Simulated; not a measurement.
Reactions of C2H5FOSi, SMILES `FC1OC1[SiH3]`.

Calculated with an electronic-structure code (gas phase, PBE0-D4/def2-TZVP geometries, no zero-point term in ΔE). CBS: MP2 limit from def2 TZ/QZ plus the TZ coupled-cluster correction, frozen cores. This one scheme is used for every species, atoms too. Functionals use def2-TZVPP. Open shells (•) are unrestricted, without spin–orbit coupling. Spin–orbit coupling would lower the free atoms: a little for C, F, O, Si. def2 core potentials past Kr. For I outer-core shells are correlated without core-valence functions, so the limit isn't a true one: a few kJ/mol of doubt a bond, and 10 to 20 or more in all where bonds break to atoms. Each species was taken in one conformer, which may not be the lowest.

```
                                                             reaction  MP2/CBS(def2) (kJ/mol)  PBE0-D4 (kJ/mol)  r2SCAN-D4 (kJ/mol)
                               `F[C@H]1O[C@H]1[SiH3]` → `C=CO[SiH2]F`                    -376              -334                -348
          `F[C@H]1O[C@H]1[SiH3]` + HI → `[SiH3][C@H]1O[C@@H]1I` + H–F                     -36                -5                   0
                             `F[C@H]1O[C@H]1[SiH3]` → `C=C(F)[SiH2]O`                    -208              -182                -192
                              `F[C@H]1O[C@H]1[SiH3]` → `F[SiH2]C1CO1`                    -201              -173                -177
      `F[C@H]1O[C@H]1[SiH3]` + `NC(N)=O` → `NC(=O)N[SiH3]` + `FC1CO1`                     -66               -58                 -60
                    `F[C@H]1O[C@H]1[SiH3]` + H₂ → `[SiH3]C1CO1` + H–F                     -82               -68                 -57
`F[C@H]1O[C@H]1[SiH3]` + `CN[SiH2]F` → `CN([SiH3])[SiH2]F` + `FC1CO1`                     -64               -56                 -57
              `F[C@H]1O[C@H]1[SiH3]` + `OCO` → `OCO[SiH3]` + `FC1CO1`                     -86               -78                 -83
                        `F[C@H]1O[C@H]1[SiH3]` + H₂ → `FC1CO1` + SiH₄                     -24               -33                 -28
                 `F[C@H]1O[C@H]1[SiH3]` → 2 C• + F• + 5 H• + O• + Si•                    3733              3662                3671
```

Problem. Give the CCSD(T)/CBS values in the same order. (Best estimate.)

Solution. Computed: -370, -19, -207, -190, -63, -77, -61, -84, -30, 3651 kJ/mol.

Largest T1 diagnostic: 0.014, for `NC(=O)N[SiH3]`.

Wall times of runs on species here (2 to 13 atoms): PBE0-D4/def2-TZVPP single point (17 runs), 0.05 to 3.7 s each on 2 to 4 threads; r2SCAN-D4/def2-TZVPP single point (17 runs), 0.2 to 7 s each on 2 to 4 threads; PBE0-D4/def2-TZVP relaxation (17 runs), 0.15 to 42 s each on 2 to 4 threads; PBE0-D4/def2-TZVP vibrational analysis (9 runs), 0.15 s to 3.2 min each on 2 to 4 threads; CCSD(T)/def2-TZVPP single point (17 runs), 0.1 s to 4.6 min each on 2 to 4 threads, plus one NVIDIA H100 GPU for one of the runs. They ran on various AMD EPYC, Arm Neoverse and Intel Xeon processors (where recorded). Some hosts and some GPUs were shared with other jobs. The program was a development build.
